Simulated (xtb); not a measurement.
Hf@Ge16 (charge 0, multiplicity 1), GFN2-xTB run with xtb. Convergence was not reached.

```
xtb start.xyz --ohess tight --gfn 2 --chrg 0 --uhf 0 --iterations 400

# start.xyz
17

Hf     0.021000    -0.025500     0.003000
Ge    -2.427100     0.758500     1.397300
Ge     0.905600     2.620900    -0.830000
Ge     0.914000    -1.094900    -2.540700
Ge    -1.589000    -1.477500    -1.942800
Ge    -1.370300     2.560300    -0.107900
Ge     2.314000     0.619900    -1.648800
Ge    -2.584800     0.568500    -1.158900
Ge    -2.199100    -1.774200     0.660300
Ge     0.192500    -2.382900     1.653700
Ge    -0.466700     1.200900    -2.590600
Ge     2.484400    -1.504400    -0.050100
Ge     0.219400    -2.788000    -0.731100
Ge     0.162000     2.083900     2.017600
Ge     2.434300     1.332900     0.811400
Ge     1.749400    -0.421900     2.277800
Ge    -0.759600    -0.276500     2.780000
```

The last lines of the output:

```
        31        2.0000           -0.3050753              -8.3015
        32        2.0000           -0.3049389              -8.2978
        33        2.0000           -0.3042816              -8.2799
        34        2.0000           -0.3033559              -8.2547 (HOMO)
        35                         -0.2390429              -6.5047 (LUMO)
        36                         -0.2386004              -6.4926
        37                         -0.2368894              -6.4461
        38                         -0.2181045              -5.9349
        39                         -0.2180123              -5.9324
       ...                                ...                  ...
       153                         29.1055399             792.0021
      -------------------------------------------------------------
                  HL-Gap            0.0643129 Eh            1.7500 eV
             Fermi-level           -0.2711994 Eh           -7.3797 eV


         :::::::::::::::::::::::::::::::::::::::::::::::::::::
         ::                     SUMMARY                     ::
         :::::::::::::::::::::::::::::::::::::::::::::::::::::
         :: total energy             -32.944831086502 Eh    ::
         :: gradient norm                         NaN Eh/a0 ::
         :: HOMO-LUMO gap              1.750043884282 eV    ::
         ::.................................................::
         :: SCC energy               -32.986402515276 Eh    ::
         :: -> isotropic ES           -0.160507964771 Eh    ::
         :: -> anisotropic ES          0.120522230239 Eh    ::
         :: -> anisotropic XC          0.006238287515 Eh    ::
         :: -> dispersion             -0.061001442052 Eh    ::
         :: repulsion energy           0.041571428774 Eh    ::
         :: add. restraining           0.000000000000 Eh    ::
         :: total charge               0.000000000000 e     ::
         :::::::::::::::::::::::::::::::::::::::::::::::::::::

last geometry written to: xtblast.xyz

########################################################################
[ERROR] Program stopped due to fatal error
-5- Geometry optimization failed
-4- xtb_geoopt: Trying to recover from failed geometry optimization
-3- xtb_geoopt: Geometry optimization did not converge
-2- optimizer_ancopt: Could not relax/optimize structure
-1- optimizer_relax: internal rational function error
########################################################################
```
